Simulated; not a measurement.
Energy difference R1 + R2 → P1, each structure at its B3LYP-D3(BJ)/def2-TZVP stationary point, reached from a drawn start; harmonic modes at that level show minima.
R1: H atom, charge 0, multiplicity 2.
R2: HF (SMILES F), charge 0, multiplicity 1.
P1, FH2 (SMILES F.[H]) (charge 0, multiplicity 2):
```xyz
3

F     -1.275     0.000     0.000
H     -0.348     0.000     0.000
H      1.623     0.000     0.000
```

P less R. No zero-point or thermal terms; singlets are restricted closed shells; open shells are unrestricted. One arrangement of each flexible species, with no search for the lowest. No counterpoise correction.

Cores are frozen in the correlated methods. CBS(a, b) extrapolates the correlation energy as X⁻³ and adds the Hartree–Fock energy of set b.

The values were computed with an electronic-structure code. No computed number here is a measurement.

| level | reaction energy (kcal/mol) |
|---|---|
| HF/aug-cc-pVTZ | 0.61 |
| SVWN5/def2-TZVPPD | -2.23 |
| B97M-V/def2-TZVPPD | 0.25 |
| CAM-B3LYP/def2-TZVPPD | -0.70 |
| B2PLYP/def2-TZVPPD | -0.37 |
| MP2/aug-cc-pVDZ | 0.00 |
| MP2/aug-cc-pVQZ | -0.08 |
| CCSD(T)/aug-cc-pVQZ | ___ |
| CCSD(T)/CBS(aug-cc-pVTZ, aug-cc-pVQZ) | ___ |

Task: What belongs in the gaps?

Result: 
- CCSD(T)/aug-cc-pVQZ, reaction energy (kcal/mol): -0.22
- CCSD(T)/CBS(aug-cc-pVTZ, aug-cc-pVQZ), reaction energy (kcal/mol): -0.19
